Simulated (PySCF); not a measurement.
C₂H₆Cl₂Mg₂

Geometry:
| atom | x (Å) | y (Å) | z (Å) |
| --- | --- | --- | --- |
| Mg1 | -0.230 | 1.365 | 0.423 |
| Cl2 | -1.300 | 3.188 | 0.789 |
| C3 | -1.536 | -0.581 | -1.139 |
| Mg4 | -0.097 | -1.434 | 0.164 |
| Cl5 | 0.539 | -3.411 | 0.701 |
| C6 | 1.731 | 0.636 | 0.760 |
| H7 | -1.047 | 0.081 | -1.860 |
| H8 | -2.076 | -1.336 | -1.713 |
| H9 | -2.290 | -0.005 | -0.595 |
| H10 | 2.440 | 1.439 | 0.967 |
| H11 | 1.761 | -0.039 | 1.620 |
| H12 | 2.106 | 0.098 | -0.117 |

Level of theory: PySCF 2.14.0, GIAO B3LYP/def2-SVP magnetisability, rotational g tensor and spin-rotation constants, non-relativistic, gas phase. Geometry: GFN2-xTB.

The bonding changed while the geometry was optimised; results refer to the coordinates, not to the name.

Task: What are the magnetisability and the molar susceptibility?

Result: Isotropic -1750 × 10⁻³⁰ J/T², or -105.4 × 10⁻⁶ cm³/mol; principal values -1768, -1746, -1736 × 10⁻³⁰ J/T², anisotropy 28 × 10⁻³⁰ J/T² (root of half the summed squared differences of the principal values). The susceptibility is in cgs units.

Task: Split it along the inertial axes a, b, c into diamagnetic and paramagnetic parts about the centre of mass, with the quadrupole moment.

Result: 
```tsv
axis	χ (10⁻⁶ cm³/mol)	diamagnetic (10⁻⁶ cm³/mol)	paramagnetic (10⁻⁶ cm³/mol)	summed x² of all electrons (Å²)	quadrupole Θ (D Å)
a	-106.2	-525.2	419.0	465.7	-31.61
b	-104.8	-2100.7	1995.9	94.3	+13.32
c	-105.1	-2375.9	2270.8	29.5	+18.29
```
Anisotropies 2χaa − χbb − χcc = -2.5 and 2χbb − χaa − χcc = +1.7 × 10⁻⁶ cm³/mol. Θ is traceless in Buckingham's convention.

Task: And the rotational g tensor?

Result: 
| axis | rotational constant (GHz) | g | nuclear part | electronic part |
| --- | --- | --- | --- | --- |
| a | 3.1652 | +0.0025 | 0.6255 | -0.6230 |
| b | 0.5360 | -0.0066 | 0.4960 | -0.5026 |
| c | 0.4836 | -0.0066 | 0.5093 | -0.5159 |

Asymmetric top; isotopes 12C, 35Cl, 1H, 24Mg; no vibrational averaging.

Time and hardware: the PySCF run behind this (12 atoms in its input) took 21 s (wall time) on one thread of Arm Neoverse V1, with a peak memory of 0.61 GiB. The host was shared, so the time is rough.
